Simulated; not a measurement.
Program: an electronic-structure code.

Input:

```yaml
crystal:
  lattice:
    - [7.67918, 0.0, 0.0]
    - [0.0, 7.67918, 0.0]
    - [0.0, 0.0, 20.79802]
  atoms:
    - { symbol: H, position: [0.409392, 0.0, 0.0480815] }
    - { symbol: H, position: [0.090608, 0.0, 0.0480815] }
    - { symbol: H, position: [0.909392, 0.0, 0.0480815] }
    - { symbol: H, position: [0.590608, 0.0, 0.0480815] }
    - { symbol: H, position: [0.409392, 0.5, 0.0480815] }
    - { symbol: H, position: [0.090608, 0.5, 0.0480815] }
    - { symbol: H, position: [0.909392, 0.5, 0.0480815] }
    - { symbol: H, position: [0.590608, 0.5, 0.0480815] }
    - { symbol: Si, position: [0.25, 0.0, 0.089696] }
    - { symbol: Si, position: [0.75, 0.0, 0.089696] }
    - { symbol: Si, position: [0.25, 0.5, 0.089696] }
    - { symbol: Si, position: [0.75, 0.5, 0.089696] }
    - { symbol: Si, position: [0.25, 0.25, 0.1549667] }
    - { symbol: Si, position: [0.75, 0.25, 0.1549667] }
    - { symbol: Si, position: [0.25, 0.75, 0.1549667] }
    - { symbol: Si, position: [0.75, 0.75, 0.1549667] }
    - { symbol: Si, position: [0.0, 0.25, 0.2202373] }
    - { symbol: Si, position: [0.5, 0.25, 0.2202373] }
    - { symbol: Si, position: [0.0, 0.75, 0.2202373] }
    - { symbol: Si, position: [0.5, 0.75, 0.2202373] }
    - { symbol: Si, position: [0.0, 0.0, 0.285508] }
    - { symbol: Si, position: [0.5, 0.0, 0.285508] }
    - { symbol: Si, position: [0.0, 0.5, 0.285508] }
    - { symbol: Si, position: [0.5, 0.5, 0.285508] }
    - { symbol: Si, position: [0.25, 0.0969069, 0.3459704] }
    - { symbol: Si, position: [0.75, 0.0969069, 0.3459704] }
    - { symbol: Si, position: [0.25, 0.4030931, 0.3459704] }
    - { symbol: Si, position: [0.75, 0.4030931, 0.3459704] }
    - { symbol: F, position: [0.75, 0.0192055, 0.423022] }
    - { symbol: F, position: [0.25, 0.4807945, 0.423022] }
    - { symbol: F, position: [0.75, 0.4807945, 0.423022] }
    - { symbol: Si, position: [0.9155232, 0.3254243, 0.4326383] }
magnetization:
  spin_polarized: true
basis:
  ecutwfc: 420.0
kpoints:
  mp_grid: { grid: [2, 2, 1] }
hamiltonian:
  xc: pbe
  pseudopotentials: { kind: paw, paw: { folder: soft_1 } }
scf:
  occupations: { method: gaussian, width: 0.02 }
  lower_state_search: "off"
  max_iter: 74
neb:
  images: 3
  f_tol: 0.05
  max_iterations: 8
  order_check: false
  constraints: [{ sites: [0, 1, 2, 3, 4, 5, 6, 7, 8, 9, 10, 11] }]
  final_atoms:
    - { symbol: H, position: [0.409392, 0.0, 0.0480815] }
    - { symbol: H, position: [0.090608, 0.0, 0.0480815] }
    - { symbol: H, position: [0.909392, 0.0, 0.0480815] }
    - { symbol: H, position: [0.590608, 0.0, 0.0480815] }
    - { symbol: H, position: [0.409392, 0.5, 0.0480815] }
    - { symbol: H, position: [0.090608, 0.5, 0.0480815] }
    - { symbol: H, position: [0.909392, 0.5, 0.0480815] }
    - { symbol: H, position: [0.590608, 0.5, 0.0480815] }
    - { symbol: Si, position: [0.25, 0.0, 0.089696] }
    - { symbol: Si, position: [0.75, 0.0, 0.089696] }
    - { symbol: Si, position: [0.25, 0.5, 0.089696] }
    - { symbol: Si, position: [0.75, 0.5, 0.089696] }
    - { symbol: Si, position: [0.25, 0.25, 0.1549667] }
    - { symbol: Si, position: [0.75, 0.25, 0.1549667] }
    - { symbol: Si, position: [0.25, 0.75, 0.1549667] }
    - { symbol: Si, position: [0.75, 0.75, 0.1549667] }
    - { symbol: Si, position: [0.0, 0.25, 0.2202373] }
    - { symbol: Si, position: [0.5, 0.25, 0.2202373] }
    - { symbol: Si, position: [0.0, 0.75, 0.2202373] }
    - { symbol: Si, position: [0.5, 0.75, 0.2202373] }
    - { symbol: Si, position: [0.0, 0.0, 0.285508] }
    - { symbol: Si, position: [0.5, 0.0, 0.285508] }
    - { symbol: Si, position: [0.0, 0.5, 0.285508] }
    - { symbol: Si, position: [0.5, 0.5, 0.285508] }
    - { symbol: Si, position: [0.25, 0.0969069, 0.3459704] }
    - { symbol: Si, position: [0.75, 0.0969069, 0.3459704] }
    - { symbol: Si, position: [0.25, 0.4030931, 0.3459704] }
    - { symbol: Si, position: [0.75, 0.4030931, 0.3459704] }
    - { symbol: F, position: [0.75, 0.0192055, 0.423022] }
    - { symbol: F, position: [0.25, 0.4807945, 0.423022] }
    - { symbol: F, position: [0.75, 0.4807945, 0.423022] }
    - { symbol: Si, position: [0.9155232, 0.3254243, 0.4326383] }
```

Launched with:

```bash
$ dft run input.yaml --threads 4 --pin off --max-ram 10240MiB --backend cpu --events-out ev --progress --plain --runs-dir out
```

What happens when this is run?

The program refused the input.

```
Error: invalid value for `neb.final_atoms`: is identical to crystal.atoms — the two endpoints must differ for a path to exist
```

Cost: the PBE path search behind this (32 atoms in its input) lasted 0.02 s of wall time on 4 threads of Arm Neoverse V1. The host was shared, and the program was a development build.
